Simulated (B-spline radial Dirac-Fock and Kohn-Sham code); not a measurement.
Form factor and incoherent scattering function of Fr²⁸⁺

System: Fr²⁸⁺ in the configuration [Kr] 4d10 4f13.

Input of the calculation (task.json; shells as n, l, electrons):

```json
{"items": [{
  "Z": 87,
  "q": 28,
  "cfg": [[1, 0, 2], [2, 0, 2], [2, 1, 6], [3, 0, 2], [3, 1, 6], [3, 2, 10], [4, 0, 2], [4, 1, 6], [4, 2, 10], [4, 3, 13]],
  "A": 223,
  "rrms": 5.6951,
  "do": ["scatter"],
  "s": [0.0, 0.04, 0.05, 0.06, 0.07, 0.09, 0.12, 0.15, 0.19, 0.25, 0.32, 0.4, 0.51, 0.66, 0.84, 1.07, 1.36, 1.74, 2.22, 2.83, 3.61, 4.61, 5.88],
  "pz": [0, 0.1, 0.2, 0.3, 0.4, 0.5, 0.6, 0.8, 1.0, 1.2, 1.4, 1.6, 1.8, 2.0, 2.5, 3.0, 4.0, 5.0, 7.0, 10.0, 15.0, 20.0, 30.0, 40.0, 60.0, 100.0],
  "hv_scatter": [5000, 8047.8, 10000, 30000, 50000, 100000, 200000, 500000]
}]}
```

Launch: `python xray_run.py task.json out`

The computed values come from an atomic code on a B-spline grid: Dirac-Fock densities. f₀ is the Fourier transform of the spherical electron density, S the Waller-Hartree incoherent function, and s = sin θ/λ. The electron scattering factor follows from the Mott-Bethe formula f_e = 0.023934 Å⁻¹·(Z − f₀)/s².

```
s (Å⁻¹)      f₀       S  f_e (Å)
      0  59.000   0.000        –
   0.04  58.936   0.046  419.808
   0.05  58.899   0.072  269.024
   0.06  58.855   0.104  187.116
   0.07  58.803   0.141  137.727
   0.09  58.675   0.232   83.695
   0.12  58.424   0.411   47.495
   0.15  58.104   0.638   30.738
   0.19  57.572   1.013   19.510
   0.25  56.561   1.721   11.656
   0.32  55.083   2.739    7.460
    0.4  53.051   4.111    5.078
   0.51  49.788   6.255    3.424
   0.66  44.791   9.418    2.319
   0.84  38.586  13.223    1.642
   1.07  31.318  17.721    1.164
   1.36  24.245  22.669    0.812
   1.74  18.579  28.208    0.541
   2.22  14.965  34.037    0.350
   2.83  12.124  39.604    0.224
   3.61   9.025  44.299    0.143
   4.61   6.358  48.154    0.091
   5.88   4.862  51.327    0.057
```

f₀ starts at the number of electrons, 59, and has fallen to half at s ≈ 1.14 Å⁻¹. The sum of ⟨r²⟩ over the electrons is 5.465 bohr². For an ion f_e diverges as s goes to zero, because of the net charge.
